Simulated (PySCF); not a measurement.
C3H10B4.
Structure used (PBE0-D3(BJ)/def2-SVP), in Å, numbered top down from 1:
```xyz
17
C3H10B4 angstrom
C     -1.033   -0.670    0.234
B     -1.285    0.459    1.227
B      0.744    0.858   -0.574
B     -0.049    1.662    0.799
B      0.406   -0.004    0.941
C      0.019   -0.484   -0.704
H     -1.403   -1.687    0.409
H     -1.935    0.435    2.234
H      1.790    1.177   -1.068
H      0.307    2.633    1.404
H      1.173   -0.546    1.684
C      0.568   -1.633   -1.498
H      0.386   -2.603   -1.011
H      1.646   -1.520   -1.676
H      0.077   -1.655   -2.484
H     -1.391    1.662    0.672
H     -0.050    1.916   -0.529
```

Computed with PBE0-D3(BJ)/def2-SVP geometry optimisation, gas phase (PySCF 2.14.0).

(1) Which atoms are bound to B2, and at what distances?

(2) List the angles at B2.

(3) Describe the arrangement about B2 in numbers.

(4) Which atoms are bound to B3, and at what distances?

(5) List the angles at B3.

(6) Describe the arrangement about B3 in numbers.

(7) What are the other bond lengths?

(8) Give some angles away from the centre.

(9) What are the rotational constants (commonest isotopes, rigid rotor)?

Results:

(1) 5 atoms: H8 1.199 Å, H16 1.329 Å, C1 1.524 Å, B5 1.776 Å, B4 1.777 Å. The nearest atom not counted as bound is H7, at 2.30 Å.

(2) 
| angle | degrees | distance of the outer atoms (Å) |
| --- | --- | --- |
| B5–B2–H8 | 130.3 | 2.71 |
| C1–B2–H8 | 128.5 | 2.46 |
| B4–B2–H8 | 126.3 | 2.67 |
| C1–B2–H16 | 114.3 | 2.40 |
| H8–B2–H16 | 108.9 | 2.06 |
| B5–B2–H16 | 104.2 | 2.46 |
| C1–B2–B4 | 103.3 | 2.59 |
| C1–B2–B5 | 63.0 | 1.74 |
| B4–B2–B5 | 58.4 | 1.73 |
| B4–B2–H16 | 48.8 | 1.35 |

(3) τ5 = (β − α)/60° = 0.03 from the two widest angles, 130.3° and 128.5° (0 for a square pyramid, 1 for a trigonal bipyramid). Some of the bound atoms are bonded to each other. The B–H distances aren't all alike: 1.199 to 1.329 Å.

(4) 5 atoms: H9 1.200 Å, H17 1.323 Å, C6 1.531 Å, B5 1.776 Å, B4 1.778 Å. The nearest atom not counted as bound is C1, at 2.48 Å.

(5) 
```
    angle  degrees  distance of the outer atoms (Å)
 B5–B3–H9    130.2                             2.71
 C6–B3–H9    127.6                             2.45
 B4–B3–H9    125.9                             2.67
C6–B3–H17    114.9                             2.41
H9–B3–H17    108.9                             2.05
 B4–B3–C6    104.6                             2.62
B5–B3–H17    104.2                             2.46
 B5–B3–C6     63.7                             1.76
 B4–B3–B5     58.4                             1.73
B4–B3–H17     49.0                             1.35
```

(6) τ5 = (β − α)/60° = 0.04 from the two widest angles, 130.2° and 127.6° (0 for a square pyramid, 1 for a trigonal bipyramid). Some of the bound atoms are bonded to each other. The B–H distances aren't all alike: 1.200 to 1.323 Å.

(7) C1–B5 1.737 Å; C1–C6 1.423 Å; C1–H7 1.095 Å; B4–B5 1.733 Å; B4–H10 1.198 Å; B4–H16 1.348 Å; B4–H17 1.352 Å; B5–C6 1.757 Å; B5–H11 1.197 Å; C6–C12 1.500 Å; C12–H13, C12–H14, C12–H15 1.100 Å.

(8) B2–C1–B5 65.6°, B2–C1–C6 117.0°, B5–C1–C6 66.7°, B2–B4–B3 100.9°, B2–B4–B5 60.8°, B3–B4–B5 60.7°, C1–B5–B2 51.4°, C1–B5–B3 89.8°, C1–B5–B4 96.8°, C1–B5–C6 48.0°.

(9) A = 5505, B = 2671, C = 2093 MHz: an asymmetric top.

Point group: C1 (no symmetry element, even within 0.4 Å). Charge 0, singlet. PBE0-D3(BJ)/def2-SVP frequencies: not computed here.

On one thread, Intel Xeon Platinum 8488C (x86_64), no GPU (shared host), this took 77 s of wall time and 0.66 GiB of memory at its peak. These figures are those of the optimisation.

One conformer stands for the species.
